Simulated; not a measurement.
System: C2H6O2, charge 0, singlet. C2H6O2 (ethane-1,2-diol, SMILES OCCO).
B3LYP-D3(BJ)/def2-TZVP minimum from the program:
```xyz
10

O      1.3802    -0.5074    -0.0051
C      0.6175     0.6806    -0.2313
C     -0.8125     0.2435    -0.4600
O     -1.3443    -0.4232     0.6721
H      2.2377    -0.2714     0.3603
H      0.6634     1.3415     0.6409
H      0.9881     1.2237    -1.1092
H     -1.4409     1.1169    -0.6409
H     -0.8541    -0.3988    -1.3492
H     -0.7106    -1.1116     0.9094
```

Property: atomisation energy (electronic, to ground-state atoms), in kcal/mol. Open shells are spin-unrestricted; no spin-orbit coupling. CBS(X,Y): correlation extrapolated as X^-3, Hartree-Fock from the larger set. A bracket is a step between two methods taken in the basis named. Functionals run without relativity, which enters their misses. Double hybrids freeze cores in their MP2 part. '+ core + X2C': CCSD(T) terms for core correlation (cc-pwCVTZ) and scalar relativity (cc-pVTZ-DK). Where a partner has so few electrons that a lower coupled-cluster level is exact, that level stands in.

CCSD(T)/CBS(cc-pVTZ,cc-pVQZ) + [CCSDT(Q) - CCSD(T)]/cc-pVDZ + core + X2C gives 911.5 kcal/mol.

**Question.** What does PBE/def2-TZVPD give here, and how do the other levels compare?

**Answer.** PBE gives 925.2 kcal/mol, 13.7 kcal/mol above it. Differences of the others: B3LYP/def2-TZVPD -11.3; PBE0/def2-TZVPD -7.0; B2PLYP/def2-TZVPD -16.7; CCSD(T)/CBS(cc-pVTZ,cc-pVQZ) + core + X2C -0.8 kcal/mol. Nearer than PBE: B3LYP/def2-TZVPD, PBE0/def2-TZVPD, CCSD(T)/CBS(cc-pVTZ,cc-pVQZ) + core + X2C.
